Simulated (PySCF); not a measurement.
Er(CN)3 at several levels of theory

Computed with PySCF 2.14.0 (density fitting, no spin-orbit coupling) at the geometry relaxed with PBE0:

```xyz
7
Er(CN)3 (singlet in the valence; each metal's 4f electrons, 11 of them, lie in its core potential, out of spins and levels)
Er    0.0000    0.0000    0.0000
C     2.3211    0.0000    0.0000
N     3.4874    0.0000    0.0000
C    -1.1606    2.0101    0.0000
N    -1.7437    3.0202    0.0000
C    -1.1606   -2.0101    0.0000
N    -1.7437   -3.0202    0.0000
```

```json
{"level": "PBE0", "basis": "Er lcecp-1-SVP with ECP57, C def2-SVP, N def2-SVP", "state": "singlet", "HOMO (eV)": "-9.93", "gap (eV)": "6.21", "charge on Er1 (e)": "1.40", "population of f-type functions on Er1 (polarisation alone where 4f lies in the core)": "0.03", "dipole about the centre of mass (D)": "0.00", "largest force component (eV/Å)": "0.01"}
{"level": "HF", "basis": "the same", "state": "singlet", "HOMO (eV)": "-13.03", "gap (eV)": "11.97", "charge on Er1 (e)": "1.81", "population of f-type functions on Er1 (polarisation alone where 4f lies in the core)": "0.03", "dipole about the centre of mass (D)": "0.00", "largest force component (eV/Å)": "3.79"}
{"level": "M06-L", "basis": "the same", "state": "singlet", "HOMO (eV)": "-8.48", "gap (eV)": "4.71", "charge on Er1 (e)": "1.53", "population of f-type functions on Er1 (polarisation alone where 4f lies in the core)": "0.03", "dipole about the centre of mass (D)": "0.00", "largest force component (eV/Å)": "0.68"}
```

In the lcecp rows the 4f levels are missing from HOMO and gap, and the state counts the valence alone.

Charges are Mulliken's, which hang on the basis. The relaxation used the grid (50, 194), these runs (75, 302) or, all-electron (x2c bases, spin-free X2C Hamiltonian), (99, 590).

Question: What does PBE0 with Er lcecp-1-TZVP with ECP57, C def2-TZVP, N def2-TZVP give here?

Answer: state singlet, HOMO (eV) -10.02, gap (eV) 6.22, charge on Er1 (e) 1.64, population of f-type functions on Er1 (polarisation alone where 4f lies in the core) 0.03, dipole about the centre of mass (D) 0.00, largest force component (eV/Å) 0.94. Time: 20 s on 2 threads of Arm Neoverse V1, on a shared host, from free ions and atoms.

In the first row's basis the gap widens with exact exchange: 4.7 eV for M06-L (none); 6.2 eV for PBE0 (a fixed share); 12.0 eV for Hartree–Fock (rising or full at long range).

An lcecp potential fixes the number of 4f electrons, so in runs with it no electron can move into or out of that shell.
